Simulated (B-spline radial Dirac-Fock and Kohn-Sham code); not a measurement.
**X-ray scattering factor of Pr⁷⁺**

System: Pr⁷⁺, [Kr] 4d10 4f1 5s2 5p3.

The computed values come from a radial finite-basis atomic code: Dirac-Fock densities. f₀ is the Fourier transform of the spherical electron density, S the Waller-Hartree incoherent function, and s = sin θ/λ.

```
s (Å⁻¹)      f₀       S
      0  52.000   0.000
   0.09  50.625   1.400
   0.11  49.982   2.021
   0.13  49.241   2.714
   0.16  47.973   3.842
    0.2  46.069   5.422
   0.24  44.024   6.994
    0.3  40.898   9.220
   0.37  37.418  11.563
   0.45  33.849  13.942
   0.56  29.675  16.838
   0.69  25.651  19.913
   0.84  22.038  23.160
   1.04  18.657  27.018
   1.28  15.982  30.748
   1.57  13.481  34.017
   1.93  10.682  36.966
   2.37   7.973  39.722
   2.92   6.001  42.332
   3.59   4.879  44.651
   4.41   4.018  46.649
   5.43   3.054  48.285
   6.68   2.155  49.467
```

f₀ starts at the number of electrons, 52, and has fallen to half at s ≈ 0.68 Å⁻¹. The sum of ⟨r²⟩ over the electrons is 23.90 bohr².
